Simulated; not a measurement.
Problem. Species: the californium ion Cf3+. Configuration: [Rn] 5f9 (the NIST ground configuration). Calculated with a radial shooting solver on a logarithmic mesh with Libxc functionals: non-relativistic Kohn-Sham, LDA (Slater exchange, Perdew-Wang correlation), spin-unpolarised, spherical densities, point nucleus; relativity is left out, which matters for an element this heavy. Some entries of the table are withheld. Estimate them.

orbital,occ.,eigenvalue (eV),<1/r> (bohr^-1)
1s,2,-114510.8,97.40
2s,2,-20141.61,23.16
2p,6,-19535.02,23.22
3s,2,(1),9.171
3p,6,-4898.354,9.142
3d,10,-4332.320,(2)
4s,2,-1372.574,4.205
4p,6,-1229.936,4.134
4d,10,-962.5701,3.995
4f,14,-589.2225,3.783
5s,2,-320.2931,1.998
5p,6,(3),1.910
5d,10,-160.4967,(4)
6s,2,-64.6064,0.8479
6p,6,-48.2716,0.7559
5f,9,-40.8457,1.258

Solution. 
(1) 3s eigenvalue (eV): -5200.308
(2) 3d <1/r> (bohr^-1): 9.103
(3) 5p eigenvalue (eV): -262.6623
(4) 5d <1/r> (bohr^-1): 1.713

Time and hardware: the run behind this needed 0.17 s of wall time on one thread (processor not recorded).
